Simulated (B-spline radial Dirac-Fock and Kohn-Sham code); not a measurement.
**Electron momentum distribution of Am⁷³⁺: Compton profiles**

System: americium as Am⁷³⁺ in the configuration 1s2 2s2 2p6 3s2 3p6 3d4.

Input of the calculation (task.json; shells as n, l, electrons):

```json
{"items": [{
  "Z": 95,
  "q": 73,
  "cfg": [[1, 0, 2], [2, 0, 2], [2, 1, 6], [3, 0, 2], [3, 1, 6], [3, 2, 4]],
  "A": 243,
  "rrms": 5.9048,
  "do": ["scatter"],
  "s": [0.0, 0.05, 0.1, 0.15, 0.2, 0.25, 0.3, 0.35, 0.4, 0.45, 0.5, 0.6, 0.7, 0.8, 0.9, 1.0, 1.1, 1.2, 1.4, 1.6, 1.8, 2.0, 2.5, 3.0, 3.5, 4.0, 5.0, 6.0],
  "pz": [0, 0.1, 0.15, 0.21, 0.31, 0.46, 0.67, 0.99, 1.4, 2.1, 3.1, 4.5, 6.6, 9.7, 14.0, 21.0, 31.0, 45.0, 65.0, 96.0, 140.0],
  "hv_scatter": [2000, 5000, 8047.8, 10000, 17479.3, 30000, 500000, 1000000]
}]}
```

Launch: `python xray_run.py task.json out`

Level of theory: the impulse approximation on Dirac-Fock orbitals of the configuration average with a finite nucleus; a B-spline atomic structure program. pz is in atomic units of momentum; subshell profiles are per electron, for a selection of subshells; open shells are spread over both j values by their weights.

```
  pz   J total   J 2s1/2   J 2p3/2   J 3p1/2   J 3d5/2
   0    0.5351    0.0252    0.0145    0.0305    0.0224
0.99    0.5336    0.0251    0.0145    0.0305    0.0224
 1.4    0.5321    0.0250    0.0145    0.0305    0.0224
 2.1    0.5283    0.0249    0.0145    0.0305    0.0224
 3.1    0.5202    0.0245    0.0145    0.0304    0.0224
 4.5    0.5037    0.0239    0.0145    0.0301    0.0224
 6.6    0.4683    0.0224    0.0145    0.0287    0.0223
 9.7    0.3985    0.0196    0.0143    0.0244    0.0216
  14    0.2938    0.0151    0.0136    0.0156    0.0187
  21    0.1716   0.00832    0.0115   0.00459    0.0110
  31   0.09003   0.00270   0.00735   0.00129   0.00336
  45   0.04103  0.000723   0.00310   0.00112  0.000525
  65   0.01615  0.000600  0.000797  0.000492  4.65e-05
  96  0.005616  0.000392  0.000116  0.000113  2.32e-06
 140  0.001847  0.000152  1.33e-05  2.10e-05    < 1e-6
```

J(0) = 0.5351. The 3p3/2 subshell gives the largest part, 25 %.

Mean momentum ⟨p⟩ by subshell (a.u.): 1s1/2 119, 2s1/2 42.4, 2p1/2 54.7, 2p3/2 43.3, 3s1/2 22.1, 3p1/2 26.1, 3p3/2 22.8, 3d3/2 27.1, 3d5/2 26.1.
